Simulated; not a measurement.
Harmonic frequencies (cm⁻¹) at PBE0-D4/def2-TZVP from the program: 55, 89, 91, 112, 149, 214, 316, 510, 603, 726, 760, 780, 878, 924, 972, 988, 1148, 1183, 1212, 1348, 1468, 1474, 1479, 1495, 1498, 2216, 2247, 3019, 3067, 3083, 3125, 3158, 3165.

Each molecule was computed in one conformer, which needn't be the lowest.

Problem. Which molecule is it?
A. `CO[SiH2]SC`
B. `OCSC[SiH3]`
C. `CSC[SiH2]O`
D. `CO[SiH2]CS`

Solution. A.

Wall-clock times of runs on species here: PBE0-D4/def2-TZVP vibrational analysis (4 runs), 2.5 to 3.5 min each. They ran on 2 to 4 threads of AMD EPYC 7R13 or Intel Xeon Platinum 8488C (where recorded), plus one NVIDIA H100 GPU for one of the runs. Some shared hosts and GPUs; development build.
